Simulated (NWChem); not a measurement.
```
                 SMILES   formula  geometry optimised at
-  --------------------  --------  ---------------------
A                OB(P)P    BP2H5O    PBE-D3(BJ)/def2-SVP
B         CC(=O)O[SiH3]  C2H6O2Si    PBE-D3(BJ)/def2-SVP
C          F[Si](F)(F)O    SiHOF3          PBE0/def2-SVP
D  [SiH3][Al]([OH])[OH]  AlSiH5O2    PBE-D3(BJ)/def2-SVP
```

### Question
Rank by static isotropic polarisability, lowest first, as NWChem gives it at B3LYP/6-31+G*. Flexible species stand in one conformer each, which need not be the lowest.

### Answer
C (24.4 bohr³), B (54.1 bohr³), D (60.1 bohr³), A (70.6 bohr³)
